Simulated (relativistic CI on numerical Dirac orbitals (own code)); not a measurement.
## Calculated levels, Cn50+

Calculated at this level of theory: Dirac-Coulomb-Breit CI, separate exchange-only KLI orbitals for each configuration, model QED, unscaled Slater integrals (own radial code, finite nucleus).

Configuration list (outside the closed core [Kr]): 4d¹⁰4f¹⁴5s², 4d¹⁰4f¹⁴5s5p, 4d¹⁰4f¹⁴5s5d, 4d¹⁰4f¹⁴5s5f, 4d¹⁰4f¹⁴5s5g, 4d¹⁰4f¹⁴5p5d, 4d¹⁰4f¹³5s²5p, 4d¹⁰4f¹⁴5s6s, 4d¹⁰4f¹³5s²5d, 4d¹⁰4f¹⁴5p5g, 4d¹⁰4f¹⁴5d5f, 4d¹⁰4f¹⁴5s6p, 4d¹⁰4f¹³5s²5f, 4d⁹4f¹⁴5s²5p, 4d¹⁰4f¹⁴5s6d, 4d¹⁰4f¹³5s²6s, 4d¹⁰4f¹⁴5p², 4d¹⁰4f¹³5p³, 4d¹⁰4f¹⁴5d², 4d¹⁰4f¹³5p5d², 4d¹⁰4f¹⁴5f², 4d¹⁰4f¹³5p5f², 4d¹⁰4f¹⁴5p5f, 4d¹⁰4f¹³5p²5f, 4d¹⁰4f¹⁴5g², 4d¹⁰4f¹³5p5g², 4d¹⁰4f¹⁴5d5g, 4d¹⁰4f¹³5p5d5g. Double excitations out of closed p, d and f shells are left out; levels of such configurations are missing from the list, as are those of other unlisted configurations, and high levels can miss mixing partners. These lack a partner that the ground configuration has and come out too high: 4d¹⁰4f¹³5s²5d, 4d⁹4f¹⁴5s²5p, 4d¹⁰4f¹³5s²6s, 4d¹⁰4f¹³5s²5f.

```
No.  Configuration  Term  J   E (Ry)    %  Lifetime (s)         jj configuration (%)
  1    4d¹⁰4f¹⁴5s²    ¹S  0   0.0000  100                               closed (100)
  2   4d¹⁰4f¹⁴5s5p   ³P°  0   7.4764  100                             5s 5p1/2 (100)
  3   4d¹⁰4f¹⁴5s5p   ³P°  1   8.0648   70      2.28e-11               5s 5p1/2 (100)
  4    4d¹⁰4f¹⁴5p²    ³P  0  16.7713   68      4.60e-12                5p1/2^2 (100)
  5   4d¹⁰4f¹⁴5s5p   ³P°  2  27.9541  100      7.06e-09               5s 5p3/2 (100)
  6   4d¹⁰4f¹⁴5s5p   ¹P°  1  28.9692   70      1.92e-13               5s 5p3/2 (100)
  7  4d¹⁰4f¹³5s²5p    ³D  3  35.9896   56      1.16e-07          4f7/2^7 5p1/2 (100)
  8  4d¹⁰4f¹³5s²5p    ³G  4  36.0385   42      1.05e-03          4f7/2^7 5p1/2 (100)
  9    4d¹⁰4f¹⁴5p²    ³P  1  36.6662  100      2.53e-13            5p1/2 5p3/2 (100)
 10    4d¹⁰4f¹⁴5p²    ¹D  2  36.7906   65      3.74e-13             5p1/2 5p3/2 (98)
 11  4d¹⁰4f¹³5s²5p    ³G  3  38.7324   74      7.36e-07  4f5/2^5 4f7/2^8 5p1/2 (100)
 12  4d¹⁰4f¹³5s²5p    ³F  2  38.8811   43      6.28e-11  4f5/2^5 4f7/2^8 5p1/2 (100)
 13   4d¹⁰4f¹⁴5s5d    ³D  1  40.8487  100      1.67e-13               5s 5d3/2 (100)
 14   4d¹⁰4f¹⁴5s5d    ³D  2  41.1343   69      1.46e-13                5s 5d3/2 (97)
 15   4d¹⁰4f¹⁴5s5d    ³D  3  44.3097  100      9.39e-13               5s 5d5/2 (100)
 16   4d¹⁰4f¹⁴5s5d    ¹D  2  44.7911   68      7.86e-13                5s 5d5/2 (98)
 17   4d¹⁰4f¹⁴5p5d   ³F°  2  48.8436   75      6.71e-12            5p1/2 5d3/2 (100)
 18   4d¹⁰4f¹⁴5p5d   ³D°  1  49.9095   51      1.29e-13            5p1/2 5d3/2 (100)
 19   4d¹⁰4f¹⁴5p5d   ³P°  2  52.8860   48      8.75e-13            5p1/2 5d5/2 (100)
 20   4d¹⁰4f¹⁴5p5d   ³F°  3  52.9295   48      1.09e-12             5p1/2 5d5/2 (99)
 21  4d¹⁰4f¹³5s²5p    ³G  5  56.4725  100      7.03e-09          4f7/2^7 5p3/2 (100)
 22  4d¹⁰4f¹³5s²5p    ¹D  2  56.5350   55      7.68e-10           4f7/2^7 5p3/2 (99)
 23  4d¹⁰4f¹³5s²5p    ¹F  3  56.6600   43      4.01e-09          4f7/2^7 5p3/2 (100)
 24  4d¹⁰4f¹³5s²5p    ³F  4  56.8020   71      6.80e-09          4f7/2^7 5p3/2 (100)
 25    4d¹⁰4f¹⁴5p²    ³P  2  57.1671   65      1.32e-13                5p3/2^2 (100)
 26    4d¹⁰4f¹⁴5p²    ¹S  0  57.7391   68      1.42e-13                5p3/2^2 (100)
 27  4d¹⁰4f¹³5s²5p    ³D  1  59.1020  100      1.64e-09  4f5/2^5 4f7/2^8 5p3/2 (100)
 28  4d¹⁰4f¹³5s²5p    ³G  4  59.2974   53      6.98e-09  4f5/2^5 4f7/2^8 5p3/2 (100)
 29  4d¹⁰4f¹³5s²5p    ³F  2  59.4132   53      1.90e-09   4f5/2^5 4f7/2^8 5p3/2 (99)
 30  4d¹⁰4f¹³5s²5p    ³F  3  59.5301   49      6.57e-09  4f5/2^5 4f7/2^8 5p3/2 (100)
 31   4d¹⁰4f¹⁴5s5f   ³F°  2  59.7431  100      5.57e-13               5s 5f5/2 (100)
 32   4d¹⁰4f¹⁴5s5f   ³F°  3  59.7981   70      6.74e-13                5s 5f5/2 (97)
 33   4d¹⁰4f¹⁴5s5f   ³F°  4  60.6731  100      9.09e-13               5s 5f7/2 (100)
 34   4d¹⁰4f¹⁴5s5f   ¹F°  3  60.9736   69      8.08e-13                5s 5f7/2 (97)
 35   4d¹⁰4f¹⁴5p5f    ³G  3  67.7636   73      6.06e-13             5p1/2 5f5/2 (99)
 36   4d¹⁰4f¹⁴5p5f    ³F  2  68.2103   46      6.11e-13             5p1/2 5f5/2 (99)
 37   4d¹⁰4f¹⁴5p5f    ³D  3  68.9855   53      8.33e-13            5p1/2 5f7/2 (100)
 38   4d¹⁰4f¹⁴5p5f    ³G  4  68.9874   42      1.01e-12             5p1/2 5f7/2 (99)
 39  4d¹⁰4f¹³5s²5d   ³P°  2  69.2248   60      2.19e-13           4f7/2^7 5d3/2 (97)
 40  4d¹⁰4f¹³5s²5d   ³H°  5  69.5325   49      1.64e-13          4f7/2^7 5d3/2 (100)
 41  4d¹⁰4f¹³5s²5d   ³F°  3  69.6373   42      1.82e-13           4f7/2^7 5d3/2 (99)
 42   4d¹⁰4f¹⁴5p5d   ³D°  2  69.6383   51      1.07e-13             5p3/2 5d3/2 (99)
 43  4d¹⁰4f¹³5s²5d   ³G°  4  69.7819   45      1.63e-13          4f7/2^7 5d3/2 (100)
 44   4d¹⁰4f¹⁴5p5d   ³P°  0  69.8151  100      1.10e-13            5p3/2 5d3/2 (100)
 45   4d¹⁰4f¹⁴5p5d   ³P°  1  69.9289   58      1.09e-13             5p3/2 5d3/2 (99)
```

Energies count from the lowest computed level; ° marks odd parity; lifetimes are radiative, by E1, M1, E2, M2, E3 decay to levels of this space only; some are left blank where a channel outside the calculation adds to the decay or the decay crosses a small, uncertain gap. Filled j subshells are mostly left out of the jj labels.

The mean weight of the leading LS term, summed over parents, in these 45 levels is 68 %, and that of the leading jj configuration (from the same eigenvectors) 99 %, so jj coupling describes them better and the LS labels are nominal.

At this charge energies of transitions that change n are usually good to better than 1 %, and those within a shell (Δn = 0) to a few per cent.

LS names give the leading component of a level, which can be under half, so a name can repeat, a term be missing and a line seem to break the LS rules.

Time and hardware: the calculation behind this needed 12 s on one thread of Intel Xeon Platinum 8259CL (Skylake/Cascade Lake). The host was shared with other jobs.
